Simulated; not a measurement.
`CBC` + `N[SiH3]` → `CBN[SiH3]` + CH₄  (ligand exchange at a B–C bond)

Calculated with an electronic-structure code (gas phase, PBE0-D4/def2-TZVP geometries, no zero-point term in ΔE). CBS: MP2 limit from def2 TZ/QZ plus the TZ coupled-cluster correction, frozen cores. This one scheme is used for every species. DFT in def2-TZVPP. Each species was taken in one conformer, which may not be the lowest.

| species | r2SCAN-D4 energy (Eh) |
| --- | --- |
| `CBC` | -105.23786 |
| `N[SiH3]` | -347.24022 |
| `CBN[SiH3]` | -412.02855 |
| CH₄ | -40.50108 |

**Question.** Work out ΔE.

**Answer.** ΔE = (-412.02855) + (-40.50108) − (-105.23786) − (-347.24022) = -0.05155 Eh = -135.3 kJ/mol. CCSD(T)/CBS gives -136.0 kJ/mol.

Largest T1 diagnostic among the species: 0.012.

At CCSD(T), def2-SVP lies −17.6 kJ/mol from the extrapolated value and def2-TZVPP −2.2 kJ/mol. Leaving LDA and LC-ωPBE aside and taking each functional with its dispersion term where it has one, the values, not all of them listed here, spread over 6.8 kJ/mol, from BLYP-D4 to ωB97X-V. LDA lies −7.0 kJ/mol from PBE without D4.

Wall-clock times of runs on species here (5 to 12 atoms): BLYP-D4/def2-TZVPP single point (4 runs), 0.25 to 2.8 s each; PBE0-D4/def2-TZVP vibrational analysis (4 runs), 1.7 s to 2.7 min each. They ran on 2 to 4 threads of Arm Neoverse V2 (where recorded). Some hosts were shared with other jobs. The program was a development build.
